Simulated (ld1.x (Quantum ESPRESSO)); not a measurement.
# plutonium: ultrasoft pseudisation with PBE, scalar-relativistic reference atom.

ld1.x (Quantum ESPRESSO) 7.5 was run on this input:

```
&input
   title='Pu', zed=94., rel=1, dft='PBE', iswitch=3,
   config='[Rn] 5f6 6d0 7s2 7p0',
   nld=4, rlderiv=3.35, eminld=-6.0, emaxld=5.0, deld=0.02
 /
 &inputp
   pseudotype=3, tm=.true., lloc=-2, rcloc=1.85,
   nlcc=.true., rcore=0.80,
   file_pseudopw='Pu.UPF', file_wfcaegen='ae.wfc', file_wfcncgen='nc.wfc', file_beta='beta', file_chi='chi', file_wfcusgen='us.wfc'
 /
8
6S  1  0   2.00   0.00  1.80  2.00  0.0
7S  2  0   2.00   0.00  1.80  2.00  0.0
6P  2  1   6.00   0.00  2.55  3.10  0.0
7P  3  1   0.00   0.00  2.55  3.10  0.0
6D  3  2   0.00   0.00  2.15  2.60  0.0
6D  3  2   0.00   1.15  2.15  2.60  0.0
5F  4  3   6.00   0.00  0.75  1.00  0.0
5F  4  3   0.00   3.85  0.75  1.00  0.0
 &test
   configts(1)='5f6 6s2 6p6 6d0 7s2 7p0'
 /
```

Command:

```bash
ld1.x < Pu.in > Pu.out
```

Output (shortened: banner, matrices, multipoles, cross overlaps and the repeated all-electron block are left out):

```
Program LD1 v.7.5
     --------------------------- All-electron run ----------------------------

     Pu
     scalar relativistic calculation

     atomic number is 94.00
     dft =PBE   lsd =0 sic =0 latt =0  beta=0.20 tr2=1.0E-14
     Exchange-correlation= PBE
                           (   1   4   3   4   0   0   0)
     mesh =1293 r(mesh) = 100.15362 a.u. xmin = -7.00 dx = 0.01250
     1 Ry =  13.60569312 eV, c = 137.03599908

     n l     nl                  e(Ry)          e(Ha)          e(eV)
     1 0     1S 1( 2.00)     -8996.9984     -4498.4992   -122410.3989
     2 0     2S 1( 2.00)     -1695.9964      -847.9982    -23075.2065
     2 1     2P 1( 6.00)     -1396.7793      -698.3897    -19004.1511
     3 0     3S 1( 2.00)      -431.0863      -215.5431     -5865.2277
     3 1     3P 1( 6.00)      -348.5246      -174.2623     -4741.9192
     4 0     4S 1( 2.00)      -111.1448       -55.5724     -1512.2015
     4 1     4P 1( 6.00)       -84.2205       -42.1102     -1145.8777
     3 2     3D 1(10.00)      -279.6137      -139.8068     -3804.3378
     5 0     5S 1( 2.00)       -24.7951       -12.3975      -337.3545
     5 1     5P 1( 6.00)       -16.3902        -8.1951      -222.9998
     4 2     4D 1(10.00)       -58.0510       -29.0255      -789.8245
     6 0     6S 1( 2.00)        -3.6025        -1.8012       -49.0144
     5 2     5D 1(10.00)        -7.7888        -3.8944      -105.9727
     4 3     4F 1(14.00)       -30.6103       -15.3051      -416.4737
     6 1     6P 1( 6.00)        -1.6450        -0.8225       -22.3807
     5 3     5F 1( 6.00)        -0.1449        -0.0725        -1.9720
     6 2     6D 1( 0.00)        -0.0967        -0.0484        -1.3159
     7 0     7S 1( 2.00)        -0.2831        -0.1416        -3.8518
     7 1     7P 1( 0.00)        -0.0707        -0.0354        -0.9623

     final scf error:  8.1E-15 reached in  44 iterations

     Etot =  -59142.105551 Ry,  -29571.052776 Ha, -804669.338780 eV

     Ekin =   70328.568808 Ry,   35164.284404 Ha,  956868.924982 eV
     Encl = -150437.547278 Ry,  -75218.773639 Ha,-2046807.102445 eV
     Eh   =   21948.611800 Ry,   10974.305900 Ha,  298626.076629 eV
     Exc  =    -981.738881 Ry,    -490.869441 Ha,  -13357.237946 eV

     normalization and overlap integrals

     s(1S/1S) =  1.000000  <r> =   0.0132  <r2> =    0.0002  r(max) =   0.0078
     s(2S/2S) =  1.000000  <r> =   0.0554  <r2> =    0.0037  r(max) =   0.0465
     s(2P/2P) =  1.000000  <r> =   0.0520  <r2> =    0.0033  r(max) =   0.0400
     s(3S/3S) =  1.000000  <r> =   0.1430  <r2> =    0.0235  r(max) =   0.1329
     s(3P/3P) =  1.000000  <r> =   0.1479  <r2> =    0.0254  r(max) =   0.1362
     s(4S/4S) =  1.000000  <r> =   0.3091  <r2> =    0.1078  r(max) =   0.2957
     s(4P/4P) =  1.000000  <r> =   0.3340  <r2> =    0.1266  r(max) =   0.3148
     s(3D/3D) =  1.000000  <r> =   0.1347  <r2> =    0.0212  r(max) =   0.1115
     s(5S/5S) =  1.000000  <r> =   0.6390  <r2> =    0.4562  r(max) =   0.6106
     s(5P/5P) =  1.000000  <r> =   0.7210  <r2> =    0.5832  r(max) =   0.6748
     s(4D/4D) =  1.000000  <r> =   0.3462  <r2> =    0.1378  r(max) =   0.3188
     s(6S/6S) =  1.000000  <r> =   1.4161  <r2> =    2.2420  r(max) =   1.2927
     s(5D/5D) =  1.000000  <r> =   0.8433  <r2> =    0.8077  r(max) =   0.7647
     s(4F/4F) =  1.000000  <r> =   0.3404  <r2> =    0.1354  r(max) =   0.2744
     s(6P/6P) =  1.000000  <r> =   1.7778  <r2> =    3.5692  r(max) =   1.5593
     s(5F/5F) =  1.000000  <r> =   1.4415  <r2> =    2.7274  r(max) =   0.9942
     s(6D/6D) =  1.000000  <r> =   3.6985  <r2> =   17.0646  r(max) =   2.4762
     s(7S/7S) =  1.000000  <r> =   4.1282  <r2> =   19.3627  r(max) =   3.4702
     s(7P/7P) =  1.000000  <r> =   6.4199  <r2> =   47.5870  r(max) =   5.1769

     ------------------------ End of All-electron run ------------------------

     --------------------- Generating US pseudopotential ---------------------

      Generating local potential from pseudized AE potential:
      Matching radius rcloc =   1.8500
      Enforcing V''(0)=0 (lloc=-2)

      Local pseudo, rcloc= 1.834 Estimated cut-off energy=     9.51 Ry

      Computing core charge for nlcc:

       r > 0.80 : true rho core
       r < 0.80 : rho core = a sin(br)/r    a=  57.47  b=   3.04

      Integrated core pseudo-charge :  23.55

      Wfc   6S  rcut= 1.789  Using Troullier-Martins method
      Wfc-us  6S rcutus= 1.977  Estimated cut-off energy=    13.71 Ry

      Wfc   7S  rcut= 1.789  Using Troullier-Martins method
      Wfc-us  7S rcutus= 1.977  Estimated cut-off energy=    25.91 Ry

      Wfc   6P  rcut= 2.539  Using Troullier-Martins method
      Wfc-us  6P rcutus= 3.101  Estimated cut-off energy=     9.08 Ry

      Wfc   7P  rcut= 2.539  Using Troullier-Martins method
      Wfc-us  7P rcutus= 3.101  Estimated cut-off energy=    16.92 Ry

      Wfc   6D  rcut= 2.131  Using Troullier-Martins method
      Wfc-us  6D rcutus= 2.603  Estimated cut-off energy=    16.43 Ry

      Wfc   6D  rcut= 2.131  Using Troullier-Martins method
      Wfc-us  6D rcutus= 2.603  Estimated cut-off energy=    20.45 Ry

      Wfc   5F  rcut= 0.746  Using Troullier-Martins method
      Wfc-us  5F rcutus= 1.007  Estimated cut-off energy=   150.33 Ry

      Wfc   5F  rcut= 0.746  Using Troullier-Martins method
      Wfc-us  5F rcutus= 1.007  Estimated cut-off energy=   159.68 Ry

     ------------------- End of pseudopotential generation -------------------

     Computing logarithmic derivative in   3.36348

       Warning: n=2, l=1 expected 0 nodes, found 1
       Setting wfc to zero for this iteration
       (This warning will only be printed once per wavefunction)

     Computing logarithmic derivative in   3.36348
     Computing the partial wave expansion
     R is outside the sphere for l=    0 j= 0.00
     R is outside the sphere for l=    0 j= 0.00
     R is outside the sphere for l=    1 j= 0.00
     R is outside the sphere for l=    1 j= 0.00
     R is outside the sphere for l=    2 j= 0.00
     R is outside the sphere for l=    2 j= 0.00
     R is outside the sphere for l=    3 j= 0.00
     R is outside the sphere for l=    3 j= 0.00

     ---------------------- Testing the pseudopotential ----------------------

     Pu
     scalar relativistic calculation

     atomic number is 94.00   valence charge is 16.00
     dft =PBE   lsd =0 sic =0 latt =0  beta=0.20 tr2=1.0E-14
     mesh =1293 r(mesh) = 100.15362 xmin = -7.00 dx = 0.01250

     n l     nl             e AE (Ry)        e PS (Ry)    De AE-PS (Ry)
     4 3     5F   1( 6.00)       -0.14494       -0.23027        0.08533  !
     1 0     6S   1( 2.00)       -3.60249       -3.68640        0.08391  !
     2 1     6P   1( 6.00)       -1.64495       -1.72406        0.07911  !
     3 2     6D   1( 0.00)       -0.09671       -0.12573        0.02901  !
     2 0     7S   1( 2.00)       -0.28310       -0.25341       -0.02970  !
     3 1     7P   1( 0.00)       -0.07073       -0.07360        0.00287

     eps = 9.0E-15  iter = 29

     Etot =  -59142.105551 Ry,  -29571.052776 Ha, -804669.338780 eV
     Etotps =  -207.667416 Ry,    -103.833708 Ha,   -2825.459136 eV

     Ekin =      88.806235 Ry,      44.403118 Ha,    1208.270381 eV
     Encl =    -304.030219 Ry,    -152.015109 Ha,   -4136.541857 eV
     Ehrt =     127.770999 Ry,      63.885499 Ha,    1738.412998 eV
     Ecxc =     -86.453143 Ry,     -43.226572 Ha,   -1176.254939 eV
     (Ecc =     -63.433648 Ry,     -31.716824 Ha,    -863.058745 eV)
     Epseu=     -33.761288 Ry,     -16.880644 Ha,    -459.345721 eV

     ---------------------- End of pseudopotential test ----------------------
```

An occupied level of the Bessel-basis test differs from the generator's by 0.53 Ry, so cutoffs and ghosts were not judged. Its overlap operator is not positive definite in a basis up to 400 Ry (lowest eigenvalue p -0.08), so the file is unfit for use: the generalised eigenproblem breaks down once the basis is large enough, and its test numbers describe a broken file. The potential misses its own reference levels by up to 1.2 eV, so it is not fit for use.

Generation and configuration tests took about 3 s on one core of a shared server CPU.

Transferability test of the new file with ld1.x, input:

```
&input
   title='Pu', zed=94., rel=1, dft='PBE', iswitch=2,
   config='[Rn] 5f6 6d0 7s2 7p0'
 /
 &test
   file_pseudo='Pu.UPF', nconf=8,
   configts(1)='5f6 6s2 6p6 6d0 7s2 7p0',
   configts(2)='5f6 6s2 6p6 6d0 7s1 7p0',
   configts(3)='5f6 6s2 6p6 6d0 7s0 7p0',
   configts(4)='5f5 6s2 6p6 6d0 7s0 7p0',
   configts(5)='5f7 6s2 6p6 6d0 7s0 7p0',
   configts(6)='5f6 6s2 6p6 6d0 7s0 7p1',
   configts(7)='5f6 6s2 6p6 6d1 7s0 7p0',
   configts(8)='5f6 6s2 6p6 6d1 7s1 7p0'
 /
```

```bash
ld1.x < Pu.test.in > Pu.test.out
```

Pseudopotential blocks of its output, shortened (energy terms left out; the distinct warnings before each block abridged to one line each):

```
     Warning: n=2, l=1 expected 0 nodes, found 1
     ---------------------- Testing the pseudopotential ----------------------

     n l     nl             e AE (Ry)        e PS (Ry)    De AE-PS (Ry)
     4 3     5F   1( 6.00)       -0.14494       -0.23027        0.08533  !
     1 0     6S   1( 2.00)       -3.60249       -3.68640        0.08391  !
     2 1     6P   1( 6.00)       -1.64495       -1.72406        0.07911  !
     3 2     6D   1( 0.00)       -0.09671       -0.12573        0.02901  !
     2 0     7S   1( 2.00)       -0.28310       -0.25341       -0.02970  !
     3 1     7P   1( 0.00)       -0.07073       -0.07360        0.00287

     eps = 8.2E-15  iter = 29

     Etot =  -59142.105551 Ry,  -29571.052776 Ha, -804669.338779 eV
     Etotps =  -207.667416 Ry,    -103.833708 Ha,   -2825.459139 eV

     ---------------------- End of pseudopotential test ----------------------

          ---------------------- Testing the pseudopotential ----------------------

     n l     nl             e AE (Ry)        e PS (Ry)    De AE-PS (Ry)
     4 3     5F   1( 6.00)       -0.59616       -0.64763        0.05147  !
     1 0     6S   1( 2.00)       -4.05861       -4.10604        0.04743  !
     2 1     6P   1( 6.00)       -2.10159       -2.14394        0.04236  !
     3 2     6D   1( 0.00)       -0.50007       -0.53019        0.03012  !
     2 0     7S   1( 1.00)       -0.65609       -0.58709       -0.06900  !
     3 1     7P   1( 0.00)       -0.37251       -0.34539       -0.02712  !

     eps = 4.6E-15  iter = 20

     Etot =  -59141.640527 Ry,  -29570.820263 Ha, -804663.011794 eV
     Etotps =  -207.250275 Ry,    -103.625138 Ha,   -2819.783642 eV
     dEtot_ae =       0.465025 Ry
     dEtot_ps =       0.417141 Ry,   Delta E=       0.047883 Ry

     ---------------------- End of pseudopotential test ----------------------

          ---------------------- Testing the pseudopotential ----------------------

     n l     nl             e AE (Ry)        e PS (Ry)    De AE-PS (Ry)
     4 3     5F   1( 6.00)       -1.11818       -1.12795        0.00977  !
     1 0     6S   1( 2.00)       -4.58732       -4.59043        0.00311
     2 1     6P   1( 6.00)       -2.62665       -2.62597       -0.00068
     3 2     6D   1( 0.00)       -0.96608       -0.96525       -0.00083
     2 0     7S   1( 0.00)       -1.07276       -0.95194       -0.12082  !
     3 1     7P   1( 0.00)       -0.71379       -0.63897       -0.07482  !

     eps = 3.9E-15  iter = 14

     Etot =  -59140.779090 Ry,  -29570.389545 Ha, -804651.291353 eV
     Etotps =  -206.481366 Ry,    -103.240683 Ha,   -2809.322104 eV
     dEtot_ae =       1.326461 Ry
     dEtot_ps =       1.186050 Ry,   Delta E=       0.140411 Ry

     ---------------------- End of pseudopotential test ----------------------

          ---------------------- Testing the pseudopotential ----------------------

     n l     nl             e AE (Ry)        e PS (Ry)    De AE-PS (Ry)
     4 3     5F   1( 5.00)       -2.08319       -2.16575        0.08257  !
     1 0     6S   1( 2.00)       -5.54010       -5.60318        0.06308  !
     2 1     6P   1( 6.00)       -3.50697       -3.55045        0.04348  !
     3 2     6D   1( 0.00)       -1.67300       -1.69197        0.01897  !
     2 0     7S   1( 0.00)       -1.66001       -1.48909       -0.17093  !
     3 1     7P   1( 0.00)       -1.19864       -1.20882        0.01018  !

     eps = 4.2E-15  iter = 16

     Etot =  -59139.186885 Ry,  -29569.593443 Ha, -804629.628303 eV
     Etotps =  -204.849502 Ry,    -102.424751 Ha,   -2787.119467 eV
     dEtot_ae =       2.918666 Ry
     dEtot_ps =       2.817914 Ry,   Delta E=       0.100752 Ry

     ---------------------- End of pseudopotential test ----------------------

          ---------------------- Testing the pseudopotential ----------------------

     n l     nl             e AE (Ry)        e PS (Ry)    De AE-PS (Ry)
     4 3     5F   1( 7.00)       -0.33486       -0.32433       -0.01054  !
     1 0     6S   1( 2.00)       -3.79463       -3.77998       -0.01466  !
     2 1     6P   1( 6.00)       -1.88259       -1.86777       -0.01483  !
     3 2     6D   1( 0.00)       -0.38690       -0.38665       -0.00025
     2 0     7S   1( 0.00)       -0.57419       -0.49906       -0.07513  !
     3 1     7P   1( 0.00)       -0.32325       -0.29056       -0.03269  !

     eps = 7.8E-15  iter = 14

     Etot =  -59141.487251 Ry,  -29570.743626 Ha, -804660.926381 eV
     Etotps =  -207.182000 Ry,    -103.591000 Ha,   -2818.854713 eV
     dEtot_ae =       0.618300 Ry
     dEtot_ps =       0.485416 Ry,   Delta E=       0.132883 Ry

     ---------------------- End of pseudopotential test ----------------------

          ---------------------- Testing the pseudopotential ----------------------

     n l     nl             e AE (Ry)        e PS (Ry)    De AE-PS (Ry)
     4 3     5F   1( 6.00)       -0.70088       -0.74429        0.04341  !
     1 0     6S   1( 2.00)       -4.16733       -4.20531        0.03797  !
     2 1     6P   1( 6.00)       -2.20823       -2.24217        0.03394  !
     3 2     6D   1( 0.00)       -0.58038       -0.60611        0.02573  !
     2 0     7S   1( 0.00)       -0.72093       -0.64330       -0.07764  !
     3 1     7P   1( 1.00)       -0.43077       -0.40077       -0.03000  !

     eps = 6.6E-15  iter = 19

     Etot =  -59141.353572 Ry,  -29570.676786 Ha, -804659.107583 eV
     Etotps =  -207.007880 Ry,    -103.503940 Ha,   -2816.485685 eV
     dEtot_ae =       0.751979 Ry
     dEtot_ps =       0.659537 Ry,   Delta E=       0.092442 Ry

     ---------------------- End of pseudopotential test ----------------------

          ---------------------- Testing the pseudopotential ----------------------

     n l     nl             e AE (Ry)        e PS (Ry)    De AE-PS (Ry)
     4 3     5F   1( 6.00)       -0.52139       -0.52631        0.00492
     1 0     6S   1( 2.00)       -3.97825       -3.97577       -0.00247
     2 1     6P   1( 6.00)       -2.02688       -2.02179       -0.00509  !
     3 2     6D   1( 1.00)       -0.45112       -0.44833       -0.00279
     2 0     7S   1( 0.00)       -0.61837       -0.53250       -0.08587  !
     3 1     7P   1( 0.00)       -0.34901       -0.30797       -0.04103  !

     eps = 6.3E-15  iter = 14

     Etot =  -59141.478919 Ry,  -29570.739460 Ha, -804660.813016 eV
     Etotps =  -207.179359 Ry,    -103.589679 Ha,   -2818.818776 eV
     dEtot_ae =       0.626632 Ry
     dEtot_ps =       0.488058 Ry,   Delta E=       0.138574 Ry

     ---------------------- End of pseudopotential test ----------------------

          ---------------------- Testing the pseudopotential ----------------------

     n l     nl             e AE (Ry)        e PS (Ry)    De AE-PS (Ry)
     4 3     5F   1( 6.00)       -0.11205       -0.15041        0.03836  !
     1 0     6S   1( 2.00)       -3.56546       -3.59861        0.03315  !
     2 1     6P   1( 6.00)       -1.61133       -1.64146        0.03014  !
     3 2     6D   1( 1.00)       -0.08139       -0.10165        0.02025  !
     2 0     7S   1( 1.00)       -0.27126       -0.22393       -0.04734  !
     3 1     7P   1( 0.00)       -0.07030       -0.06200       -0.00829  !

     eps = 4.2E-15  iter = 20

     Etot =  -59141.917357 Ry,  -29570.958679 Ha, -804666.778270 eV
     Etotps =  -207.553143 Ry,    -103.776572 Ha,   -2823.904371 eV
     dEtot_ae =       0.188194 Ry
     dEtot_ps =       0.114273 Ry,   Delta E=       0.073921 Ry

     ---------------------- End of pseudopotential test ----------------------
```
